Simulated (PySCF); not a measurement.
C₂H₅Si, charge +1, singlet, geometry from GFN2-xTB (a state made from the parent by changing its charge); TPSS/def2-SV(P) run with PySCF.

Input for PySCF:
```python
from pyscf import gto, scf, dft

mol = gto.Mole()
mol.atom = '''
    C     1.816822   -0.104545    0.186983
    Si    0.091573   -0.007406    0.005648
    C    -1.753344    0.104921   -0.174458
    H     2.280771   -0.815577    0.859735
    H     2.487080    0.528663   -0.381611
    H    -2.068996    1.144294   -0.331532
    H    -2.104981   -0.490092   -1.028139
    H    -2.256761   -0.265857    0.727326
'''
mol.basis = 'def2-sv(p)'
mol.charge = 1
mol.spin = 0
mol.verbose = 4
mol.build()

mf = dft.RKS(mol)
mf.xc = 'tpss'
mf.kernel()
mf.analyze()
```

Output, abridged:

```
PySCF version 2.14.0

[INPUT] verbose = 4
[INPUT] num. atoms = 8
[INPUT] num. electrons = 30
[INPUT] charge = 1
[INPUT] spin (= nelec alpha-beta = 2S) = 0
[INPUT] symmetry False subgroup None
[INPUT] Mole.unit = angstrom
[INPUT] Symbol           X                Y                Z      unit          X                Y                Z       unit  Magmom
[INPUT]  1 C      1.816822000000  -0.104545000000   0.186983000000 AA    3.433295997085  -0.197561417693   0.353346659950 Bohr   0.0
[INPUT]  2 Si     0.091573000000  -0.007406000000   0.005648000000 AA    0.173047890405  -0.013995311679   0.010673173152 Bohr   0.0
[INPUT]  3 C     -1.753344000000   0.104921000000  -0.174458000000 AA   -3.313339962149   0.198271954715  -0.329677840239 Bohr   0.0
[INPUT]  4 H      2.280771000000  -0.815577000000   0.859735000000 AA    4.310032542850  -1.541217163494   1.624663689703 Bohr   0.0
[INPUT]  5 H      2.487080000000   0.528663000000  -0.381611000000 AA    4.699900049883   0.999028282191  -0.721140276121 Bohr   0.0
[INPUT]  6 H     -2.068996000000   1.144294000000  -0.331532000000 AA   -3.909835792821   2.162402265983  -0.626504681529 Bohr   0.0
[INPUT]  7 H     -2.104981000000  -0.490092000000  -1.028139000000 AA   -3.977837587413  -0.926139655840  -1.942901127984 Bohr   0.0
[INPUT]  8 H     -2.256761000000  -0.265857000000   0.727326000000 AA   -4.264660218600  -0.502396918298   1.374446943275 Bohr   0.0

nuclear repulsion = 89.9620059321506
number of shells = 30
number of NR pGTOs = 104
number of NR cGTOs = 56
basis = def2-sv(p)
ecp = {}

******** <class 'pyscf.dft.rks.RKS'> ********
method = RKS
initial guess = minao
damping factor = 0
level_shift factor = 0
DIIS = <class 'pyscf.scf.diis.CDIIS'>
diis_start_cycle = 1
diis_space = 8
diis_damp = 0
SCF conv_tol = 1e-09
SCF conv_tol_grad = None
SCF max_cycles = 50
direct_scf = True
direct_scf_tol = 1e-13
XC library pyscf.dft.libxc version 7.1.2
    S. Lehtola, C. Steigemann, M. J. T. Oliveira, and M. A. L. Marques,  SoftwareX 7, 1–5 (2018)
XC functionals = tpss
    J. Tao, J. P. Perdew, V. N. Staroverov, and G. E. Scuseria,  Phys. Rev. Lett. 91, 146401 (2003)
    J. P. Perdew, J. Tao, V. N. Staroverov, and G. E. Scuseria,  J. Chem. Phys. 120, 6898 (2004)
    J. Tao, J. P. Perdew, V. N. Staroverov, and G. E. Scuseria,  Phys. Rev. Lett. 91, 146401 (2003)
    J. P. Perdew, J. Tao, V. N. Staroverov, and G. E. Scuseria,  J. Chem. Phys. 120, 6898 (2004)
radial grids:
    Treutler-Ahlrichs [JCP 102, 346 (1995); DOI:10.1063/1.469408] (M4) radial grids

becke partition: Becke, JCP 88, 2547 (1988); DOI:10.1063/1.454033
pruning grids: <function nwchem_prune>
grids dens level: 3
symmetrized grids: False
atomic radii adjust function: <function treutler_atomic_radii_adjust>
small_rho_cutoff = 0
Set gradient conv threshold to 3.16228e-05
Initial guess from minao.
tot grids = 96456
init E= -368.464372734729
  HOMO = -0.270448751839576  LUMO = -0.130583119622969  gap/eV = 3.80594
cycle= 1 E= -368.063516422868  delta_E= 0.401  |g|= 0.637  |ddm|= 2.81
  HOMO = -0.439576998078651  LUMO = -0.382079430627708  gap/eV = 1.56459
cycle= 2 E= -366.968446478706  delta_E=  1.1  |g|= 1.75  |ddm|= 2.48
  HOMO = -0.433359943875724  LUMO = -0.345523751367383  gap/eV = 2.39014
cycle= 3 E= -368.186787490033  delta_E= -1.22  |g|= 0.265  |ddm|= 1.89
  HOMO = -0.418236653240087  LUMO = -0.346154732547057  gap/eV = 1.96145
cycle= 4 E= -368.196921488733  delta_E= -0.0101  |g|= 0.206  |ddm|= 0.451
  HOMO = -0.428169381813111  LUMO = -0.348040732536548  gap/eV = 2.18041
cycle= 5 E= -368.210151713923  delta_E= -0.0132  |g|= 0.0282  |ddm|= 0.17
  HOMO = -0.426226754843963  LUMO = -0.344859199294332  gap/eV = 2.21412
cycle= 6 E= -368.210506830478  delta_E= -0.000355  |g|= 0.00662  |ddm|= 0.0403
  HOMO = -0.427288180319314  LUMO = -0.34537448250419  gap/eV = 2.22899
cycle= 7 E= -368.210521649115  delta_E= -1.48e-05  |g|= 0.000907  |ddm|= 0.00818
  HOMO = -0.427071651587411  LUMO = -0.345217943862768  gap/eV = 2.22735
cycle= 8 E= -368.210521992619  delta_E= -3.44e-07  |g|= 0.000352  |ddm|= 0.00185
  HOMO = -0.427093004582289  LUMO = -0.345226165770927  gap/eV = 2.22771
cycle= 9 E= -368.210522035691  delta_E= -4.31e-08  |g|= 7.78e-05  |ddm|= 0.000329
  HOMO = -0.427097700362852  LUMO = -0.345224142911527  gap/eV = 2.22789
cycle= 10 E= -368.210522038107  delta_E= -2.42e-09  |g|= 4.42e-06  |ddm|= 9.62e-05
  HOMO = -0.427097371929978  LUMO = -0.345224134929381  gap/eV = 2.22788
cycle= 11 E= -368.210522038114  delta_E= -7.16e-12  |g|= 3.47e-07  |ddm|= 4.78e-06
  HOMO = -0.427097337990304  LUMO = -0.345224169606539  gap/eV = 2.22788
Extra cycle  E= -368.210522038114  delta_E= 5.68e-14  |g|= 7.37e-07  |ddm|= 1.16e-06
converged SCF energy = -368.210522038114
**** SCF Summaries ****
Total Energy =                        -368.210522038114050
Nuclear Repulsion Energy =              89.962005932150603
One-electron Energy =                 -676.766391792384411
Two-electron Energy =                  218.593863822119772
Two-electron Coulomb Energy =          251.871715433045523
DFT Exchange-Correlation Energy =      -33.277851610925765
HOMO-LUMO gap [eV] =                     2.227882389571089
**** MO energy ****
MO #1   energy= -65.9644966802289  occ= 2
MO #2   energy= -10.2455178789309  occ= 2
MO #3   energy= -10.2287796158402  occ= 2
MO #4   energy= -5.40873985355643  occ= 2
MO #5   energy= -3.79515725875076  occ= 2
MO #6   energy= -3.78528812389375  occ= 2
MO #7   energy= -3.78083302723813  occ= 2
MO #8   energy= -0.89591175416568  occ= 2
MO #9   energy= -0.839930340913324 occ= 2
MO #10  energy= -0.661165871699597 occ= 2
MO #11  energy= -0.613488760570629 occ= 2
MO #12  energy= -0.608656505183261 occ= 2
MO #13  energy= -0.599033183963093 occ= 2
MO #14  energy= -0.564766867707779 occ= 2
MO #15  energy= -0.427097337990304 occ= 2
MO #16  energy= -0.345224169606539 occ= 0
MO #17  energy= -0.296663482182217 occ= 0
MO #18  energy= -0.280344561790349 occ= 0
MO #19  energy= -0.111127748773335 occ= 0
MO #20  energy= -0.0884009569776869 occ= 0
MO #21  energy= -0.0822795145944379 occ= 0
MO #22  energy= -0.077036817978561 occ= 0
MO #23  energy= -0.0546330626076372 occ= 0
 ** Mulliken pop on meta-lowdin orthogonal AOs  **
 ** Mulliken pop  **
 ** Mulliken atomic charges  **
charge of    0C =     -0.40905
charge of    1Si =      0.92798
charge of    2C =     -0.43374
charge of    3H =      0.18909
charge of    4H =      0.18900
charge of    5H =      0.18082
charge of    6H =      0.17290
charge of    7H =      0.18301

WARN: System has nonzero charge 1; the dipole moment is origin-dependent.
Location of origin: [0. 0. 0.]

Dipole moment(X, Y, Z, Debye): -1.36652,  0.08515, -0.12757
```
